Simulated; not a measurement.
Reactions of `BCCCl`.

Program: an electronic-structure code. Geometries: PBE0-D4/def2-TZVP. ΔE: electronic, gas phase. CCSD(T)/CBS adds triple-zeta CCSD(T) − MP2 to the extrapolated MP2 energy (def2 sets, frozen cores). This one scheme is used for every species. DFT in def2-TZVPP. def2 core potentials past Kr. For Ge, I, Se, Te outer-core shells are correlated without core-valence functions, which leaves a few kJ/mol of doubt a bond. Scalar relativity is left out up to krypton. One conformer a species, not always the lowest.

```tsv
reaction	CCSD(T)/CBS(def2) (eV)
`BCCCl` + H₂Te → `B[TeH]` + `CCCl`	-0.85
`BCCCl` + HI → `ClCCI` + BH₃	0.45
`BCCCl` + H₂O → `BCCO` + HCl	0.33
`BCCCl` + `OCO` → `BCOCO` + `CCl`	?
`BCCCl` + `COC1CO1` → `BC1CO1` + `COCCCl`	0.29
`BCCCl` + `[OH][GeH3]` → `[BH2][GeH2][OH]` + `CCCl`	?
`BCCCl` + `Cl[SiH2][SeH]` → `B[Se][SiH2]Cl` + `CCCl`	-0.98
`BCCCl` + HCl → `ClCCCl` + BH₃	0.70
`BCCCl` → `CB(C)Cl`	?
`BCCCl` + `C=N` → `BCC=N` + `CCl`	-0.18
```

(1) Fill in the missing values. (Best estimate.)

Largest T1 diagnostic: 0.015, for `B[TeH]`.

Answers

(1) The calculation gave: `BCCCl` + `OCO` → `BCOCO` + `CCl`: +0.53 eV; `BCCCl` + `[OH][GeH3]` → `[BH2][GeH2][OH]` + `CCCl`: +0.09 eV; `BCCCl` → `CB(C)Cl`: -2.29 eV.

Wall times of runs on species here (2 to 12 atoms): PBE0-D4/def2-TZVPP single point (24 runs), 0.2 to 3.6 s each; PBE0-D4/def2-TZVP vibrational analysis (17 runs), 0.8 s to 2.1 min each. They ran on 2 to 4 threads of various AMD EPYC, Arm Neoverse and Intel Xeon processors (where recorded). Some hosts were shared, so the times are rough. The program was a development build.
